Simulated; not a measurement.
[FeCp(CO)2(N2)]+ (C7H5FeN2O2⁺), 17 atoms. Hardware: 2 threads of AMD EPYC 7R13 on a shared host and a share (18 GiB) of an NVIDIA H100 80GB HBM3.

Correlated methods freeze 16 core orbitals; core or outer-core shells of Fe are correlated, in sets that lack core-valence functions. Single mean-field runs in def2-TZVP are fitted with def2-universal-jkfit.

**Question.** How many basis functions does each of these runs have, and roughly what does it cost? PBE-D4/def2-SVP, charge 1 singlet, relaxation, 7 steps; LC-ωPBE/def2-TZVP, charge 1 singlet, energy, from earlier orbitals; PBE-D4/def2-TZVP, charge 1 triplet, energy, from earlier orbitals; PBE-D4/def2-SVP, charge 2 doublet, relaxation, 16 steps; LC-ωPBE/def2-TZVP, charge 1 triplet, energy, from earlier orbitals; PBE-D4/def2-TZVP, charge 2 doublet at the geometry of the charge 1 singlet, energy, from earlier orbitals; r2SCANh-D4/def2-TZVP, charge 1 singlet, energy, from earlier orbitals; RPA@PBE/def2-TZVP, charge 1 triplet, energy, from earlier orbitals; r2SCAN-D4/def2-TZVP, charge 1 triplet, energy, from earlier orbitals; r2SCAN-D4/def2-TZVP, charge 2 doublet at the geometry of the charge 1 singlet, energy, from earlier orbitals; PBE-QIDH/def2-TZVP, charge 1 singlet, energy, from earlier orbitals; CCSD(T)/def2-TZVP, charge 1 singlet, energy, from earlier orbitals.

**Answer.** Other jobs shared the machine, so times can vary by a factor of up to 3.

| run | functions | fitting or Cholesky vectors | wall time | peak host memory (GiB) |
| --- | --- | --- | --- | --- |
| LC-ωPBE/def2-TZVP, charge 1 singlet, energy, from earlier orbitals | 416 | 1187 | 2.4 s | 0.86 |
| r2SCANh-D4/def2-TZVP, charge 1 singlet, energy, from earlier orbitals | 416 | 1187 | 2.4 s | 0.89 |
| PBE-QIDH/def2-TZVP, charge 1 singlet, energy, from earlier orbitals | 416 | 1187 | 2.8 s | 1.6 |
| PBE-D4/def2-TZVP, charge 1 triplet, energy, from earlier orbitals | 416 | 1187 | 3.6 s | 0.91 |
| r2SCAN-D4/def2-TZVP, charge 1 triplet, energy, from earlier orbitals | 416 | 1187 | 4.9 s | 1.1 |
| PBE-D4/def2-TZVP, charge 2 doublet at the geometry of the charge 1 singlet, energy, from earlier orbitals | 416 | 1187 | 6 s | 0.97 |
| r2SCAN-D4/def2-TZVP, charge 2 doublet at the geometry of the charge 1 singlet, energy, from earlier orbitals | 416 | 1187 | 6.5 s | 1.1 |
| RPA@PBE/def2-TZVP, charge 1 triplet, energy, from earlier orbitals | 416 | 2891 | 6.5 s | 2.3 |
| LC-ωPBE/def2-TZVP, charge 1 triplet, energy, from earlier orbitals | 416 | 1187 | 9 s | 0.97 |
| PBE-D4/def2-SVP, charge 1 singlet, relaxation, 7 steps | 210 | 2406 | 16 s | 0.9 |
| PBE-D4/def2-SVP, charge 2 doublet, relaxation, 16 steps | 210 | 2406 | 36 s | 0.91 |
| CCSD(T)/def2-TZVP, charge 1 singlet, energy, from earlier orbitals | 416 | 2890 | 88 s | 4 |
